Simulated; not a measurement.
Reaction (ligand exchange at the Si–Se bond): `NC[Se][SiH3]` + `N=C=C(O)F` → `OC(F)=C=N[SiH3]` + `NC[SeH]`

Program: an electronic-structure code. Geometries: PBE0-D4/def2-TZVP. ΔE: electronic, gas phase. CBS: MP2 limit from def2 TZ/QZ plus the TZ coupled-cluster correction, frozen cores. DFT in def2-TZVPP. B3LYP here is the variant with VWN-RPA as its local correlation; programs differ in this. For Se outer-core shells are correlated without core-valence functions, which leaves a few kJ/mol of doubt a bond. Scalar relativity is left out up to krypton. Each species was taken in one conformer, which may not be the lowest.

```json
{"level": "ωB97M-V", "ΔE (kcal/mol)": "5.3"}
{"level": "B2PLYP", "ΔE (kcal/mol)": "3.2"}
{"level": "PBE", "ΔE (kcal/mol)": "6.0"}
{"level": "B3LYP", "ΔE (kcal/mol)": "2.6"}
{"level": "CCSD/def2-TZVPP", "ΔE (kcal/mol)": "4.2"}
{"level": "MP2/def2-QZVPP", "ΔE (kcal/mol)": "4.7"}
{"level": "SCS-MP2/def2-QZVPP", "ΔE (kcal/mol)": "3.6"}
{"level": "CCSD/CBS(def2)", "ΔE (kcal/mol)": "4.7"}
```

**Question.** What does CCSD(T)/CBS give? (Best estimate.)

**Answer.** The calculation gave: +5.3 kcal/mol. The listed levels differ from it by 0.0, -2.1, 0.7, -2.7, -1.1, -0.6, -1.7, -0.6 kcal/mol.

Largest T1 diagnostic among the species: 0.014.

In def2-TZVPP, CCSD(T) changes the Hartree–Fock value by +4.0 kcal/mol (the triples alone add +0.6 kcal/mol) and MP2 changes it by +3.8 kcal/mol. The D4 term adds +1.6 kcal/mol with B3LYP and +0.8 kcal/mol with PBE0; it sums over pairs of atoms, weighted by their polarisabilities, and B3LYP, whose exchange is more repulsive, gets the larger term.

CCSD(T)/CBS has its own doubt, a few kJ/mol and more with outer-core shells, so smaller differences from it don't rank the levels.

Wall-clock times of runs on species here (7 to 11 atoms): PBE0-D4/def2-TZVPP single point (4 runs), 2.3 to 3.6 s each; B97M-V/def2-TZVPP single point (3 runs), 7 to 11 s each; wB97M-V/def2-TZVPP single point (4 runs), 9.5 to 13 s each; PBE0-D4/def2-TZVP relaxation (4 runs), 28 to 41 s each; PBE0-D4/def2-TZVP vibrational analysis (3 runs), 87 s to 2.8 min each; CCSD(T)/def2-TZVPP single point (4 runs), 75 s to 3.2 min each. They ran on 2 to 4 threads of Arm Neoverse V1 or Arm Neoverse V2. The hosts were shared, and the program was a development build.
